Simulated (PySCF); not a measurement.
C$_{4}$H$_{5}$, doublet, geometry from GFN2-xTB; M062X/6-31G*, IEF-PCM(n-hexane) run with PySCF.

Here is a job for PySCF.
```python
from pyscf import gto, scf, dft, solvent

mol = gto.M(
    atom='''
C    -0.00321860   -0.72310986    0.74098122
C    -0.14926074    0.65486258    0.76135888
C     0.14871370   -0.77776372   -0.63542029
C     0.00323715    0.72727827   -0.74525266
H    -0.00656200   -1.47425761    1.51069329
H    -0.30703081    1.39951873    1.51456422
H     0.30636277   -1.54960601   -1.36076760
H     0.88393419    1.26012121   -1.10389175
H    -0.87353323    1.07662001   -1.29060109
''',
    basis='6-31g*',
    spin=1,
    verbose=4,
)

mf = dft.UKS(mol)
mf.xc = 'm062x'
mf = mf.PCM()
mf.with_solvent.method = 'IEF-PCM'
mf.with_solvent.eps = 1.8819
mf.kernel()
```

The log (banner, timings and long lists left out):

```
PySCF version 2.14.0

[INPUT] verbose = 4
[INPUT] num. atoms = 9
[INPUT] num. electrons = 29
[INPUT] charge = 0
[INPUT] spin (= nelec alpha-beta = 2S) = 1
[INPUT] symmetry False subgroup None
[INPUT] Mole.unit = angstrom
[INPUT] Symbol           X                Y                Z      unit          X                Y                Z       unit  Magmom
[...]
nuclear repulsion = 107.00316339389
number of shells = 34
number of NR pGTOs = 128
number of NR cGTOs = 66
basis = 6-31g*
ecp = {}

******** <class 'pyscf.solvent._attach_solvent.PCMUKS'> ********
method = PCMUKS
initial guess = minao
damping factor = 0
level_shift factor = 0
DIIS = <class 'pyscf.scf.diis.CDIIS'>
diis_start_cycle = 1
diis_space = 8
diis_damp = 0
SCF conv_tol = 1e-09
SCF conv_tol_grad = None
SCF max_cycles = 50
direct_scf = True
direct_scf_tol = 1e-13
number electrons alpha = 15  beta = 14
XC library pyscf.dft.libxc version 7.1.2
    S. Lehtola, C. Steigemann, M. J. T. Oliveira, and M. A. L. Marques,  SoftwareX 7, 1–5 (2018)
XC functionals = m062x
    Y. Zhao and D. G. Truhlar,  Theor. Chem. Acc. 120, 215 (2008)
    Y. Zhao and D. G. Truhlar,  Theor. Chem. Acc. 120, 215 (2008)
radial grids:
    Treutler-Ahlrichs [JCP 102, 346 (1995); DOI:10.1063/1.469408] (M4) radial grids

becke partition: Becke, JCP 88, 2547 (1988); DOI:10.1063/1.454033
pruning grids: <function nwchem_prune>
grids dens level: 3
symmetrized grids: False
atomic radii adjust function: <function treutler_atomic_radii_adjust>
small_rho_cutoff = 0
******** <class 'pyscf.solvent.pcm.PCM'> (In testing) ********

WARN: PCM is an experimental feature. It is still in testing.
Features and APIs may be changed in the future.

lebedev_order = 29 (302 grids per sphere)
eps = 1.8819
frozen = False
Set gradient conv threshold to 3.16228e-05
tot grids = 105512
PCM E_diel = -9.71871822078879e-05
Solvent Energy = -9.71871822078879e-05
init E= -156.023246805773

PCM E_diel = -0.00129834601107026
Solvent Energy = -0.00129834601107026
cycle= 1 E= -155.213916080712  delta_E= 0.809  |g|= 0.165  |ddm|= 1.98
PCM E_diel = -0.000512574105629249
Solvent Energy = -0.000512574105629249
cycle= 2 E= -155.22667141044  delta_E= -0.0128  |g|= 0.111  |ddm|= 0.297
PCM E_diel = -0.000823128211660352
Solvent Energy = -0.000823128211660352
cycle= 3 E= -155.233316296318  delta_E= -0.00664  |g|= 0.023  |ddm|= 0.14
PCM E_diel = -0.000779762838269224
Solvent Energy = -0.000779762838269224
cycle= 4 E= -155.233921701422  delta_E= -0.000605  |g|= 0.00738  |ddm|= 0.0382
PCM E_diel = -0.000775863318824425
Solvent Energy = -0.000775863318824425
cycle= 5 E= -155.234023018969  delta_E= -0.000101  |g|= 0.00501  |ddm|= 0.0155
PCM E_diel = -0.000773764928077869
Solvent Energy = -0.000773764928077869
cycle= 6 E= -155.234063045932  delta_E= -4e-05  |g|= 0.00122  |ddm|= 0.0118
PCM E_diel = -0.000773393679952757
Solvent Energy = -0.000773393679952757
cycle= 7 E= -155.234065881205  delta_E= -2.84e-06  |g|= 0.000457  |ddm|= 0.00362
PCM E_diel = -0.000772812020270125
Solvent Energy = -0.000772812020270125
cycle= 8 E= -155.234066043738  delta_E= -1.63e-07  |g|= 0.000155  |ddm|= 0.000729
PCM E_diel = -0.000772792180353301
Solvent Energy = -0.000772792180353301
cycle= 9 E= -155.234066065514  delta_E= -2.18e-08  |g|= 3.08e-05  |ddm|= 0.0003
PCM E_diel = -0.000772790984625123
Solvent Energy = -0.000772790984625123
cycle= 10 E= -155.234066066887  delta_E= -1.37e-09  |g|= 5.65e-06  |ddm|= 8.3e-05
PCM E_diel = -0.00077279487783271
Solvent Energy = -0.00077279487783271
cycle= 11 E= -155.234066066929  delta_E= -4.13e-11  |g|= 1.21e-06  |ddm|= 1.56e-05
PCM E_diel = -0.00077279785866589
Solvent Energy = -0.00077279785866589
Extra cycle  E= -155.23406606693  delta_E= -1.02e-12  |g|= 7.15e-07  |ddm|= 2.51e-06
converged SCF energy = -155.23406606693  <S^2> = 0.77780757  2S+1 = 2.0276169
```
